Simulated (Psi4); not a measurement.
Here is a job for Psi4.
```
memory 2 GB

molecule mol {
0 1
  Si    0.288687    1.645832    0.481101
  N     0.023672    0.030801   -0.122984
  Si   -1.606491   -0.512603   -0.424247
  Si    1.310797   -1.142346   -0.020452
  H    -0.672540    2.526565   -0.179173
  H     0.096776    1.689352    1.935472
  H     1.659585    2.023139    0.143627
  H    -2.351055    0.614891   -0.981018
  H    -1.533964   -1.614022   -1.381967
  H    -2.235910   -0.967364    0.821121
  H     1.354843   -1.742484    1.318134
  H     1.049809   -2.171770   -1.024335
  H     2.564844   -0.446283   -0.300586
}

set basis sto-3g
set reference rhf

energy('ccsd(t)')
print_variables()
```

**Question.** What is the computed nuclear repulsion energy (CCSD(T)/STO-3G (Psi4))?

**Answer.** 293.0879 Eh

**Question.** Estimate the total energy that CCSD(T)/STO-3G returns for this input.

**Answer.** -916.0868 Eh

**Question.** Give the MP2 correlation energy at the level CCSD(T)/STO-3G.

**Answer.** -0.1818 Eh

**Question.** Predict the number of basis functions from CCSD(T)/STO-3G.

**Answer.** 41

**Question.** What is the computed coupled-cluster correlation energy (without the perturbative part) (CCSD(T)/STO-3G)?

**Answer.** -0.2376 Eh
